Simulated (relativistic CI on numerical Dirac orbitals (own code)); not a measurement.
## Calculated levels, At LI

Method of calculation: Dirac-Coulomb-Breit CI, orbitals from a KLI potential per configuration, QED by a radiative potential, unscaled Slater integrals (own radial code, finite nucleus).

Configuration list (outside the closed core [Ar] 3d10): 4s²4p⁵, 4s4p⁶, 4s²4p⁴4d, 4s²4p⁴4f, 4s4p⁵4d, 4s4p⁵4f, 4p⁶4d, 4s²4p³4d4f, 4s4p⁴4d², 4p⁶4f, 4s4p⁴4f², 4p⁵4d², 4p⁴4d³, 4p⁴4d²4f. Double excitations out of closed p, d and f shells are left out; levels of such configurations are missing from the list, as are those of other unlisted configurations, and high levels can miss mixing partners.

The lowest level is 4s²4p⁵ ²P°3/2, with 100 % of that term; Hund's rules for 4s²4p⁵ give ²P° with J = 3/2, in agreement.

```
No.  Configuration  Term    J  E (10³ cm⁻¹)    %  Next component (%)      jj configuration (%)
  1         4s²4p⁵   ²P°  3/2           0.0  100                                 4p3/2^3 (100)
  2       4s²4p⁴4d    ⁴D  3/2        1507.2   35               33 ²D        4p3/2^2 4d3/2 (99)
  3       4s²4p⁴4d    ⁴D  5/2        1536.7   38               23 ²F        4p3/2^2 4d3/2 (96)
  4       4s²4p⁴4d    ⁴P  1/2        1539.0   49               28 ²P        4p3/2^2 4d3/2 (97)
  5       4s²4p⁴4d    ²F  7/2        1557.3   35               29 ⁴F        4p3/2^2 4d3/2 (99)
  6         4s²4p⁵   ²P°  1/2        1588.5   99                            4p1/2 4p3/2^4 (99)
  7       4s²4p⁴4d    ²D  3/2        1647.9   65               19 ⁴F        4p3/2^2 4d3/2 (98)
  8       4s²4p⁴4d    ²F  7/2        1847.3   48               42 ⁴D        4p3/2^2 4d5/2 (99)
  9       4s²4p⁴4d    ⁴F  9/2        1860.6   68               31 ²G        4p3/2^2 4d5/2 (99)
 10       4s²4p⁴4d    ²P  1/2        1888.6   56               22 ²S        4p3/2^2 4d5/2 (95)
 11       4s²4p⁴4d    ²D  5/2        1991.1   53               23 ⁴P        4p3/2^2 4d5/2 (99)
 12       4s²4p⁴4d    ²P  3/2        2046.6   38               34 ²D        4p3/2^2 4d5/2 (96)
 13       4s²4p⁴4d    ²D  5/2        2082.7   54               17 ⁴D        4p3/2^2 4d5/2 (94)
 14          4s4p⁶    ²S  1/2        2675.4   85       8 4s²4p⁴4d ⁴P                   4s (85)
 15       4s²4p⁴4d    ⁴D  1/2        3043.0   80               15 ²P  4p1/2 4p3/2^3 4d3/2 (97)
 16       4s²4p⁴4d    ⁴D  3/2        3092.8   33               32 ⁴F  4p1/2 4p3/2^3 4d3/2 (96)
 17       4s²4p⁴4d    ⁴F  5/2        3131.0   48               37 ²F  4p1/2 4p3/2^3 4d3/2 (99)
 18       4s²4p⁴4d    ²G  7/2        3142.9   59               25 ²F  4p1/2 4p3/2^3 4d3/2 (99)
 19       4s²4p⁴4d    ²D  5/2        3315.0   51               25 ²F  4p1/2 4p3/2^3 4d3/2 (96)
 20       4s²4p⁴4d    ²P  3/2        3320.3   46               23 ²D  4p1/2 4p3/2^3 4d3/2 (95)
 21       4s²4p⁴4d    ²S  1/2        3326.8   36               29 ²P  4p1/2 4p3/2^3 4d3/2 (88)
 22       4s²4p⁴4d    ⁴D  7/2        3405.3   44               38 ⁴F  4p1/2 4p3/2^3 4d5/2 (99)
 23       4s²4p⁴4d    ²P  3/2        3441.8   49               19 ⁴P  4p1/2 4p3/2^3 4d5/2 (98)
 24       4s²4p⁴4d    ²F  5/2        3463.4   46               21 ⁴P  4p1/2 4p3/2^3 4d5/2 (99)
 25       4s²4p⁴4d    ²G  9/2        3470.3   68               31 ⁴F  4p1/2 4p3/2^3 4d5/2 (99)
 26       4s²4p⁴4d    ²D  5/2        3491.8   53               28 ⁴P  4p1/2 4p3/2^3 4d5/2 (99)
 27       4s²4p⁴4d    ²F  7/2        3533.6   74               14 ⁴F  4p1/2 4p3/2^3 4d5/2 (99)
 28       4s²4p⁴4d    ²D  3/2        3692.5   65               14 ²P  4p1/2 4p3/2^3 4d5/2 (92)
 29       4s²4p⁴4f   ²F°  5/2        3724.3   40              39 ⁴F°        4p3/2^2 4f5/2 (95)
 30       4s²4p⁴4d    ²P  1/2        3744.1   68               28 ²S  4p1/2 4p3/2^3 4d5/2 (93)
```

Energies count from the lowest computed level; ° marks odd parity. Filled j subshells are mostly left out of the jj labels.

The mean weight of the leading LS term, summed over parents, in these 30 levels is 56 %, and that of the leading jj configuration (from the same eigenvectors) 97 %, so jj coupling describes them better and the LS labels are nominal.

At this charge energies of transitions that change n are usually good to better than 1 %, and those within a shell (Δn = 0) to a few per cent.

LS names give the leading component of a level, which can be under half, so a name can repeat, a term be missing and a line seem to break the LS rules.

Timing: the run behind this took 2.3 s of wall time on one thread of Intel Xeon Platinum 8259CL (Skylake/Cascade Lake). The host was shared with other jobs, which can slow a run.
